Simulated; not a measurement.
Species: V XIII. Configuration: [He] 2s1 2p6 3s2 (not the ground configuration). Calculated with a radial shooting solver on a logarithmic mesh with Libxc functionals: scalar-relativistic Kohn-Sham, LDA (Slater exchange, Perdew-Wang correlation), spin-polarised, spherical densities, finite nucleus; open shells are filled with parallel spins first; Fermi nuclear charge, rms radius 3.6002 fm.

Unscreened Slater integrals over Kohn-Sham orbitals (eV). They are taken over the spin-up orbitals.

\begin{tabular}{lr}
integral & value \\ \hline
F0(3s,3s) & 31.342 \\
F0(3s,2p) & 41.130 \\
G1(3s,2p) & 4.0807 \\
F0(3s,2s) & 40.360 \\
G0(3s,2s) & 3.2323 \\
F0(3s,1s) & 46.522 \\
G0(3s,1s) & 2.0616 \\
F0(2p,2p) & 93.541 \\
F2(2p,2p) & 44.173 \\
F0(2p,2s) & 86.328 \\
G1(2p,2s) & 49.909 \\
F0(2p,1s) & 128.27 \\
G1(2p,1s) & 21.576 \\
F0(2s,2s) & 81.666 \\
F0(2s,1s) & 114.73 \\
G0(2s,1s) & 10.493 \\
F0(1s,1s) & 385.04 \\
\end{tabular}

The run behind this took 0.1 s (wall time) on one thread (processor not recorded).
